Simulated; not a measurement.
Reactions of `C#[C][GeH2][CH2]Cl`.

Computed with an electronic-structure code on PBE0-D4/def2-TZVP structures; ΔE is electronic, products minus reactants. CBS: MP2 limit from def2 TZ/QZ plus the TZ coupled-cluster correction, frozen cores. Functionals use def2-TZVPP. Elements past krypton have def2 core potentials. For Ge, I, In outer-core shells are correlated without core-valence functions, which leaves a few kJ/mol of doubt a bond. Scalar relativity is left out up to krypton. Each species was taken in one conformer, which may not be the lowest.

| reaction | CCSD(T)/CBS(def2) (kJ/mol) |
| --- | --- |
| `C#[C][GeH2][CH2]Cl` + HI → `ClCI` + `C#[C][GeH3]` | 37 |
| `C#[C][GeH2][CH2]Cl` + `O[SiH](F)F` → `[OH][GeH2][CH2]Cl` + `C#C[SiH](F)F` | 73 |
| `C#[C][GeH2][CH2]Cl` + `[NH2][GeH3]` → `C#[C][GeH2][NH2]` + `Cl[CH2][GeH3]` | -7 |
| `C#[C][GeH2][CH2]Cl` + `[NH2][In]([F])[F]` → `[NH2][GeH2][CH2]Cl` + `C#[C][In]([F])[F]` | ? |
| `C#[C][GeH2][CH2]Cl` + `OCS` → `C#CC(O)S` + `Cl[CH2][GeH3]` | ? |
| `C#[C][GeH2][CH2]Cl` + `C#CB(C)F` → `C#[C][GeH2][C]#C` + `CB(F)CCl` | 11 |
| `C#[C][GeH2][CH2]Cl` + `[ZnH2]` → `Cl[CH2][ZnH]` + `C#[C][GeH3]` | -3 |

Fill in the missing values. (Best estimate.)

Computed: `C#[C][GeH2][CH2]Cl` + `[NH2][In]([F])[F]` → `[NH2][GeH2][CH2]Cl` + `C#[C][In]([F])[F]`: -0.3 kJ/mol; `C#[C][GeH2][CH2]Cl` + `OCS` → `C#CC(O)S` + `Cl[CH2][GeH3]`: +39.3 kJ/mol.

Largest T1 diagnostic: 0.017, for `C#[C][In]([F])[F]`.

Wall times of runs on species here (2 to 10 atoms): PBE0-D4/def2-TZVPP single point (20 runs), 0.35 to 3.8 s each; CCSD(T)/def2-TZVPP single point (18 runs), 0.8 s to 3.4 min each. They ran on 2 to 4 threads of various Arm Neoverse and Intel Xeon processors (where recorded). Some hosts were shared, so the times are rough. The program was a development build.
